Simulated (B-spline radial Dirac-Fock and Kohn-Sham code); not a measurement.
**Diagram lines of No⁶²⁺**

System: nobelium as No⁶²⁺ in the configuration [Kr] 4d4.

Calculated with an atomic code on a B-spline grid, using ΔSCF Dirac-Fock with Breit, self-energy and vacuum polarisation, finite nucleus, configuration average. A line energy is the difference of two single-hole energies; the list is a selection of electric-dipole transitions between resolved j subshells. Correlation energy is missing from these numbers.

```
 line  energy (eV)  wavelength (Å)
 Kβ2'     148397.2        0.083549
Kβ2''     147872.7        0.083845
  Kβ1     143666.8        0.086300
  Kβ3     142091.9        0.087256
  Kα1     127367.5        0.097344
  Kα2     120953.6         0.10251
  Lγ3      28412.5         0.43637
  Lγ2      27887.9         0.44458
  Lγ5      26714.0         0.46412
  Lβ3      23682.1         0.52354
  Lβ1      23356.2         0.53084
  Lβ4      22107.2         0.56083
```
